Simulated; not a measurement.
`C[Se]B(F)F` + `CC(=O)O` → `CC(=O)OB(F)F` + `C[SeH]` at 400 K and 1 bar (ligand exchange at a B–Se bond).

Program: an electronic-structure code. Geometries: PBE0-D4/def2-TZVP. ΔE: electronic, gas phase. CCSD(T)/CBS is the MP2 limit (def2-TZVPP, def2-QZVPP) plus CCSD(T) − MP2 in def2-TZVPP, frozen cores. For Se outer-core shells are correlated without core-valence functions, which leaves a few kJ/mol of doubt a bond. Scalar relativity is left out up to krypton. Each species was taken in one conformer, which may not be the lowest.

```csv
species,CCSD(T)/CBS energy (Eh),H − E (kJ/mol),S (J/(mol·K))
`C[Se]B(F)F`,-2665.08866,154.8,374.6
`CC(=O)O`,-228.87529,185.0,309.7
`CC(=O)OB(F)F`,-452.81860,196.2,395.4
`C[SeH]`,-2441.15625,135.4,284.5
```

H − E and S are ideal-gas, rigid-rotor, harmonic terms from PBE0-D4/def2-TZVP, for one conformer and one mirror image of each species. 1 Eh = 2625.50 kJ/mol, R = 8.31446 J/(mol·K).

Problem. By hand: ΔE, ΔH, ΔS and ΔG.

Solution. ΔE = (-452.81860) + (-2441.15625) − (-2665.08866) − (-228.87529) = -0.01090 Eh = -28.6 kJ/mol. Δ(H − E) = 196.2 + 135.4 − 154.8 − 185.0 = -8.2, so ΔH = -36.8 kJ/mol. ΔS = 395.4 + 284.5 − 374.6 − 309.7 = -4.4 J/(mol·K). ΔG = -36.8 − 400 × (-4.4)/1000 = -35.0 kJ/mol.

Problem. By hand: the equilibrium constant, and the temperature at which ΔG would vanish if ΔH and ΔS stayed fixed.

Solution. log₁₀ K = −ΔG/(RT ln 10) = 4.6. ΔG = 0 at ΔH/ΔS = 8364 K, far beyond where these terms or the molecules hold.

The number of gas molecules stays the same, so ΔS is small and ΔH decides. A doubt of 5 kJ/mol in ΔE shifts log₁₀ K by 0.7 here. Other conformers and mirror images would add mixing entropy, several J/(mol·K) or more a flexible species. Modes under 60 cm⁻¹, often nearly free rotors, make the harmonic entropy too high. These are equilibria of isolated gas molecules and say nothing of rates. Largest T1 diagnostic: 0.015 (customary marks: 0.02 for closed shells, 0.045 for open ones).

Wall times of runs on species here (6 to 10 atoms): PBE0-D4/def2-TZVPP single point (4 runs), 1.1 to 2.3 s each; MP2/def2-QZVPP single point (4 runs), 8.5 to 17 s each; PBE0-D4/def2-TZVP relaxation (4 runs), 9.5 to 37 s each; CCSD(T)/def2-TZVPP single point (4 runs), 15 s to 2.2 min each; PBE0-D4/def2-TZVP vibrational analysis (4 runs), 43 s to 1.8 min each. They ran on 2 to 4 threads of Arm Neoverse V1 or Intel Xeon 6975P-C (where recorded). Some hosts were shared, and the program was a development build.
